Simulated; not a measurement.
Ru(C5H4Me)(CO)2(SCN) (C₉H₇NO₂RuS). Total charge 0; singlet. Geometry r2SCAN-D4/def2-SVP.

| atom | x (Å) | y (Å) | z (Å) |
| --- | --- | --- | --- |
| Ru1 | 0.6839 | -0.5586 | -0.6333 |
| C2 | -0.4022 | 0.6338 | 1.0593 |
| C3 | -0.9933 | 1.9980 | 0.9707 |
| C4 | -1.0817 | -0.5985 | 0.7838 |
| C5 | -0.1802 | -1.6834 | 1.0697 |
| C6 | 1.0660 | -1.1210 | 1.4796 |
| C7 | 0.9315 | 0.3132 | 1.4600 |
| H8 | -0.2418 | 2.7423 | 0.6737 |
| H9 | -1.3866 | 2.2824 | 1.9614 |
| H10 | -1.8244 | 2.0264 | 0.2524 |
| H11 | -2.1157 | -0.6837 | 0.4465 |
| H12 | -0.4113 | -2.7467 | 0.9981 |
| H13 | 1.9530 | -1.6796 | 1.7802 |
| H14 | 1.6986 | 1.0353 | 1.7413 |
| C15 | 0.1380 | -1.7493 | -1.9556 |
| O16 | -0.2183 | -2.5121 | -2.7409 |
| C17 | 2.4553 | -0.6641 | -1.2038 |
| O18 | 3.5660 | -0.7497 | -1.5013 |
| S19 | 0.2953 | 1.2936 | -2.1466 |
| C20 | -1.3792 | 1.2204 | -2.2296 |
| N21 | -2.5531 | 1.2012 | -2.2657 |

In the def2 sets Ru takes a core potential, while STO-3G treats all electrons; there is no spin–orbit coupling.

Task: Estimate the orbital energies around the gap (eV) with HF/STO-3G, PBE-D4/def2-SVP, r2SCAN-D4/def2-TZVP, B97M-V/def2-TZVP, PBE0-D4/def2-TZVP.

Result: 
```json
{"orbital": "HOMO−5", "HF/STO-3G": "-8.85", "PBE-D4/def2-SVP": "-7.77", "r2SCAN-D4/def2-TZVP": "-8.30", "B97M-V/def2-TZVP": "-8.27", "PBE0-D4/def2-TZVP": "-9.25"}
{"orbital": "HOMO−4", "HF/STO-3G": "-8.53", "PBE-D4/def2-SVP": "-7.33", "r2SCAN-D4/def2-TZVP": "-7.66", "B97M-V/def2-TZVP": "-7.65", "PBE0-D4/def2-TZVP": "-8.70"}
{"orbital": "HOMO−3", "HF/STO-3G": "-7.46", "PBE-D4/def2-SVP": "-7.11", "r2SCAN-D4/def2-TZVP": "-7.48", "B97M-V/def2-TZVP": "-7.43", "PBE0-D4/def2-TZVP": "-8.48"}
{"orbital": "HOMO−2", "HF/STO-3G": "-7.36", "PBE-D4/def2-SVP": "-6.49", "r2SCAN-D4/def2-TZVP": "-6.81", "B97M-V/def2-TZVP": "-6.80", "PBE0-D4/def2-TZVP": "-7.77"}
{"orbital": "HOMO−1", "HF/STO-3G": "-6.79", "PBE-D4/def2-SVP": "-6.33", "r2SCAN-D4/def2-TZVP": "-6.63", "B97M-V/def2-TZVP": "-6.59", "PBE0-D4/def2-TZVP": "-7.45"}
{"orbital": "HOMO", "HF/STO-3G": "-5.80", "PBE-D4/def2-SVP": "-5.29", "r2SCAN-D4/def2-TZVP": "-5.65", "B97M-V/def2-TZVP": "-5.68", "PBE0-D4/def2-TZVP": "-6.54"}
{"orbital": "LUMO", "HF/STO-3G": "6.05", "PBE-D4/def2-SVP": "-2.81", "r2SCAN-D4/def2-TZVP": "-2.83", "B97M-V/def2-TZVP": "-2.62", "PBE0-D4/def2-TZVP": "-1.99"}
{"orbital": "LUMO+1", "HF/STO-3G": "6.31", "PBE-D4/def2-SVP": "-2.22", "r2SCAN-D4/def2-TZVP": "-2.19", "B97M-V/def2-TZVP": "-2.05", "PBE0-D4/def2-TZVP": "-1.36"}
{"orbital": "LUMO+2", "HF/STO-3G": "6.83", "PBE-D4/def2-SVP": "-1.56", "r2SCAN-D4/def2-TZVP": "-1.50", "B97M-V/def2-TZVP": "-1.48", "PBE0-D4/def2-TZVP": "-0.75"}
{"orbital": "LUMO+3", "HF/STO-3G": "7.02", "PBE-D4/def2-SVP": "-1.37", "r2SCAN-D4/def2-TZVP": "-1.28", "B97M-V/def2-TZVP": "-1.25", "PBE0-D4/def2-TZVP": "-0.49"}
{"orbital": "LUMO+4", "HF/STO-3G": "7.28", "PBE-D4/def2-SVP": "-1.30", "r2SCAN-D4/def2-TZVP": "-1.22", "B97M-V/def2-TZVP": "-1.15", "PBE0-D4/def2-TZVP": "-0.40"}
{"orbital": "LUMO+5", "HF/STO-3G": "8.33", "PBE-D4/def2-SVP": "-1.18", "r2SCAN-D4/def2-TZVP": "-1.12", "B97M-V/def2-TZVP": "-1.01", "PBE0-D4/def2-TZVP": "-0.25"}
```

Time and hardware: 5 timed runs behind this (inputs of 21 atoms) needed 2.2 to 85 s of wall time each (median 46 s), on 4 threads of Arm Neoverse V1. Of these: PBE-D4/def2-SVP single point, 8.6 s; r2SCAN-D4/def2-TZVP single point, 46 s; PBE0-D4/def2-TZVP single point, 55 s; B97M-V/def2-TZVP single point, 85 s. Launch command: `dft run in.yaml --threads 4 --pin off --events-out ev --progress --plain --max-ram 6963MiB`. This isn't a like-for-like benchmark. The hosts were shared, so the times are rough. The program was a development build.
